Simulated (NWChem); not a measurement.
```json
[
 {"": "A", "SMILES": "[OH][Nb]([OH])(=[S])[Cl]", "formula": "NbH2SO2Cl", "geometry optimised at": "PBE0/def2-SVP"},
 {"": "B", "SMILES": "C(CC#C)(F)F", "formula": "C4H4F2", "geometry optimised at": "PBE0/def2-SVP"},
 {"": "C", "SMILES": "[O]=[W]([Cl])([Cl])([Cl])[Cl]", "formula": "WOCl4", "geometry optimised at": "PBE0/def2-SVP"},
 {"": "D", "SMILES": "[NH2][TiH2][NH2]", "formula": "TiN2H6", "geometry optimised at": "B3LYP/6-31G* (spherical d)"}
]
```

### Question
Rank by dipole moment, lowest first, as NWChem gives it at MN15/def2-SVP; def2 core potentials past Kr. Flexible species stand in one conformer each, which need not be the lowest.

### Answer
C (0.55 D), B (1.71 D), A (2.57 D), D (3.05 D)
